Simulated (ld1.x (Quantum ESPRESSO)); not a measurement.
## Wu–Cohen PAW dataset for As (Z = 33), scalar-relativistic all-electron reference.

arsenic, PAW, made with ld1.x (Quantum ESPRESSO) 7.5 (Wu–Cohen, scalar-relativistic). Core [Ar] 3d10, reference 4s2 4p3. Waves: 4s (bound): rcut 1.10, rcutus 1.20 bohr; 4s channel at -0.05 Ry: rcut 1.10, rcutus 1.20 bohr; 4p (bound): rcut 1.80, rcutus 2.20 bohr; 4p channel at 0.1 Ry: rcut 1.80, rcutus 2.20 bohr; 4d channel at 0.2 Ry: rcut 2.05, rcutus 2.20 bohr. Local part: all-electron potential smoothed inside 2.10 bohr (lloc = -1). Core correction: Bessel-smoothed model core inside 0.95 bohr. Augmentation charge: BESSEL, radius 1.15 bohr.

Question: Does this generation succeed?

Answer: No. ld1.x (Quantum ESPRESSO) 7.5 stopped with "new_paw_hamiltonian: negative rho": the spherical valence density built from the smooth waves and the augmentation charge turned negative at some radius.

The run behind this lasted 0.14 s of wall time on one thread (processor not recorded).
